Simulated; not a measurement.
Relative stability

Two relaxed structures of CH$_{5}$BOSi, closed shell (PBE0-D4/def2-TZVP; forces vanish, vibrations not checked).

A:

```csv
atom,x (Å),y (Å),z (Å)
B1,-0.4686,1.2921,-0.2012
C2,-0.1911,-0.1459,-0.6879
Si3,0.5150,-1.0975,0.7471
O4,-0.2584,-2.0326,1.6556
H5,0.4395,2.0570,-0.0466
H6,-1.5767,1.6359,0.0802
H7,-1.0655,-0.6981,-1.0364
H8,0.6370,-0.1789,-1.4088
H9,1.9687,-0.8319,0.8980
```

B:

| atom | x (Å) | y (Å) | z (Å) |
| --- | --- | --- | --- |
| B1 | 0.5215 | 0.6662 | 0.2236 |
| C2 | 0.0246 | -0.3736 | -0.7793 |
| Si3 | -0.2651 | -2.0610 | 0.0776 |
| O4 | 0.1034 | -1.6684 | 1.6492 |
| H5 | -0.2519 | 1.3392 | 0.8422 |
| H6 | 0.0217 | -2.3906 | 2.2772 |
| H7 | -0.9593 | -0.1858 | -1.2313 |
| H8 | 0.7174 | -0.6493 | -1.5856 |
| H9 | 1.6922 | 0.7929 | 0.4426 |

Computed with an electronic-structure code (basis: def2-TZVPP); correlated methods freeze the cores. B3LYP uses VWN-RPA correlation.

(1) Which structure is lower at CCSD(T), and by how much? (To be estimated.)

(2) Do the other methods give the same order? (Judge from chemistry; the calculation decides.)

The T1 diagnostic stays at or below 0.019. The restricted Hartree–Fock reference is unstable towards an unrestricted one at one or more of these structures.

Answers

(1) By the calculation: B, by 11.0 kJ/mol (electronic energy, against the other). By their contacts, A is CH₅BOSi ([BH2][CH2][SiH][O]) and B is CH₅BOSi ([BH2][CH2][Si][OH]).

(2) The calculation gives: Not all: r2SCAN-D4, MP2 give the other order.

```csv
method,E(B) − E(A) (kJ/mol)
PBE-D4,-6.7
r2SCAN-D4,1.6
PBE0-D4,-13.2
B3LYP-D4,-8.8
wB97M-V,-19.5
HF,-20.3
MP2,5.5
CCSD,-15.7
CCSD(T),-11.0
```

Labels in which every atom is bracketed show which atoms are joined, not bond orders.

For scale, one of the runs: CCSD(T)/def2-TZVPP, 205 basis functions, launched by `dft run in.yaml --threads 2 --pin off --events-out ev --progress --plain --max-ram 4352MiB`. Time: 63 s of wall clock on 2 CPU threads of an Arm Neoverse V2; the host was shared. Peak host memory: 2.6 GiB.
